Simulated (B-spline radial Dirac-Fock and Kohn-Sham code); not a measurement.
# Conversion-electron coefficients: Db, 33.8 keV

Z = 105 (dubnium), transition energy 33.8 keV. These are calculated numbers from a radial finite-basis atomic code; the model is a Dirac-Hartree-Slater potential of the neutral atom with a Latter tail (no hole, which puts coefficients of high multipoles low close above an edge), finite nucleus with surface currents. The K shell is not open to conversion at this energy. Subshells that would emit electrons below 1 keV are left out.

```csv
subshell,electron energy (keV),E1,E2,E5,M1,M2
L1,1.85,0.311,97.3,767,287,15600
L2,2.73,0.776,2910,2.51e+06,43.1,648
L3,10.37,0.927,2240,1.49e+07,0.941,8150
M1,25.37,0.0958,36.2,461000,71.0,4820
M2,25.80,0.144,828,5.17e+07,12.0,314
M3,27.63,0.186,672,2.49e+07,0.260,2560
M4,28.31,0.0606,11.9,2.83e+08,0.0377,54.9
M5,28.65,0.0692,5.03,2.53e+08,0.0176,1.47
N1,31.48,0.0290,11.6,329000,20.5,1460
N2,31.68,0.0393,242,2.54e+07,3.47,101
N3,32.19,0.0504,198,1.00e+07,0.0748,761
N4,32.52,0.0171,3.92,1.14e+08,0.0119,18.9
N5,32.61,0.0196,1.53,1.00e+08,0.00549,0.491
N6,33.04,0.00122,0.0508,4.42e+06,0.000290,0.0171
N7,33.06,0.00142,0.0542,6.30e+06,0.000218,0.00628
total,,2.78,7410,9.62e+08,446,35300
```

Task: For a pure E5 transition, what fraction of decays emits a photon?

Result: 1/(1 + α) = 1.04e-09 with the total α = 9.62e+08; the total includes the outer subshells that are not listed.
